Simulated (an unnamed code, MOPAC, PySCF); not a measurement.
Pair of molecules: CH2O (SMILES C=O) (first 4 atoms) with GeH4 (SMILES [GeH4]); geometry from B3LYP-D3(BJ)/def2-TZVP.
(charge 0, multiplicity 1):
```
atom    x (Å)    y (Å)    z (Å)
----  -------  -------  -------
C      0.3917  -0.2763  -0.1906
O      0.8273   0.5195   0.5945
H     -0.2521  -1.1179   0.1281
H      0.6116  -0.2092  -1.2728
Ge    -0.1477  -0.2065   3.6193
H     -0.7140  -1.1814   2.5733
H     -0.6343   1.2172   3.3264
H      1.3840  -0.2666   3.6158
H     -0.6654  -0.6411   5.0037
```

Interaction energies are E(AB) − E(A) − E(B) at the monomers' geometry in the complex; basis-set methods are counterpoise corrected.

Cores are frozen in the correlated methods. Filled d and f shells under p-block atoms count as core. CBS: X⁻³ extrapolation of the correlation energy, Hartree–Fock from the larger set. The state reached by AM1 isn't checked.

Codes used: unnamed code; MOPAC for AM1 (differences of heats of formation); PySCF for the dispersion terms. Each number belongs to the level named beside it.

**Question.** Give the interaction energy at the level B2PLYP-D4/def2-TZVPPD.

**Answer.** -1.6 kcal/mol

**Question.** Predict the interaction energy from AM1.

**Answer.** 0.7 kcal/mol

**Question.** Estimate the interaction energy that MP2/CBS(aug-cc-pVTZ, aug-cc-pVQZ) + ΔCCSD(T)/aug-cc-pVDZ returns for this input.

**Answer.** -2.0 kcal/mol
